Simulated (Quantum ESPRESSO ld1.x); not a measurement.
Values are calculated unless marked as measured or tabulated.
The aim is the uranium ion U2+ in [Rn] 5f4. What will ld1.x (Quantum ESPRESSO 7.5) do with this input?

```
 &input
    zed=92.0,
    iswitch=1,
    rel=1,
    dft='PW',
    config='[Rn] 5f4 7s3',
    verbosity='high',
    prefix='ld1',
    max_out_wfc=37,
    file_charge='ld1.rho',
 /
```

Answer. Refused. The program stops in el_config with "wrong occupancy:3": an s shell holds at most 2 electrons.

Output (excerpt):

```
     Program LD1 v.7.5 starts

 %%%%%%%%%%%%%%%%%%%%%%%%%%%%%%%%%%%%%%%%%%%%%%%%%%%%%%%%%%%%%%%%%%%%%%%%%%%%%%
     Error in routine el_config (17):
     wrong occupancy:3
 %%%%%%%%%%%%%%%%%%%%%%%%%%%%%%%%%%%%%%%%%%%%%%%%%%%%%%%%%%%%%%%%%%%%%%%%%%%%%%

     stopping ...
```

Run on one thread of a shared host, so times are rough (Intel(R) Xeon(R) Processor @ 2.60GHz): 0.49 s of CPU time, 0.52 s wall.
